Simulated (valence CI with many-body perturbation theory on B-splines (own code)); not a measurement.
**Lr³⁹⁺: calculated level list**

Method: valence CI with perturbative core correlation (CI+MBPT): four valence electrons over a frozen Dirac-Fock core [Kr] 4d10 4f14, a basis of 11 s, 11 p, 9 d, 7 f, 5 g, 2 h, 1 i functions for each j, with the one-electron correlation potential Σ1, the two-electron term Σ2, the three-electron term Σ3, Breit, model QED; selected CI, second order for the rest (own B-spline code, finite nucleus).

The last digits are not significant, and no measured levels were compared; by estimate large intervals hold to a few tenths of a per cent, small ones and those within an open d or f shell to about a per cent. The list stops below the first excitations out of the core.

Levels 1 to 5 of 5, with energies above the lowest level, (5s^2 5p1/2^2) J=0. "Leading %" is the weight of the configuration and term that name the level; weights of strongly mixed levels are sums over their largest components and can fall short. In the jj column 3d3/2^4 stands for four electrons in 3d with j = 3/2. Lifetimes count E1, E2, E3, M1 and M2 decay at the calculated energies, and are blank where another channel may lead or the interval is too uncertain; long ones can be off by a factor of two.

| No. | Configuration | Term | J | E (cm⁻¹) | Leading % | Lifetime | Leading jj | g |
| --- | --- | --- | --- | --- | --- | --- | --- | --- |
| 1 | 5s²5p² | ³P | 0 | 0 | 68 |  | 5s^2 5p1/2^2 (100 %) |  |
| 2 | 5s²5p² | ³P | 1 | 1197400 | 100 | 52.5 ns | 5s^2 5p1/2 5p3/2 (100 %) | 1.498 |
| 3 | 5s²5p² | ¹D | 2 | 1222600 | 65 | 239 ns | 5s^2 5p1/2 5p3/2 (100 %) | 1.170 |
| 4 | 5s5p³ | ³P° | 2 | 1930400 | 48 | 29.2 ps | 5s 5p1/2^2 5p3/2 (98 %) | 1.528 |
| 5 | 5s5p³ | ³D° | 1 | 2014600 | 32 | 902 fs | 5s 5p1/2^2 5p3/2 (97 %) | 1.117 |

The ionisation energy to 5s²5p ²P°1/2 of the next ion comes out as 1590.8 eV (NIST: 1570 ± 80 eV (theoretical)). All 5 levels together are meant to be complete up to 2299100 cm⁻¹.

The run behind this took 3 min on one thread of Intel Xeon Platinum 8488C (Sapphire Rapids). The host was shared, so the time is rough.
